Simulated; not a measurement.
Values are calculated unless marked as measured or tabulated.
The selenium ion Se3+, configuration [Ar] 3d10 4s2 4p1. Code: a radial shooting solver on a logarithmic mesh with Libxc functionals. Model: Dirac Kohn-Sham, PBE, spin-unpolarised, spherical densities, point nucleus; open shells fill j = l - 1/2 first.

Spin-orbit splittings of the eigenvalues, e(l+1/2) - e(l-1/2), with zeta = 2 splitting/(2l+1) and mean radii in bohr:

[
 {"shell": "2p", "occ.": "6", "splitting (eV)": "41.77", "zeta (eV)": "27.85", "<r> j=l-1/2": "0.1685", "<r> j=l+1/2": "0.1723"},
 {"shell": "3p", "occ.": "6", "splitting (eV)": "5.881", "zeta (eV)": "3.921", "<r> j=l-1/2": "0.5819", "<r> j=l+1/2": "0.5924"},
 {"shell": "3d", "occ.": "10", "splitting (eV)": "0.9005", "zeta (eV)": "0.3602", "<r> j=l-1/2": "0.6240", "<r> j=l+1/2": "0.6282"},
 {"shell": "4p", "occ.": "1", "splitting (eV)": "0.5912", "zeta (eV)": "0.3942", "<r> j=l-1/2": "1.866", "<r> j=l+1/2": "1.892"},
 {"shell": "4d", "occ.": "0", "splitting (eV)": "0.05566", "zeta (eV)": "0.02227", "<r> j=l-1/2": "2.670", "<r> j=l+1/2": "2.678"}
]

Timing: the calculation behind this took 0.11 s (wall time) on one thread of Arm Neoverse V2. The host was shared with other jobs, which can slow a run.
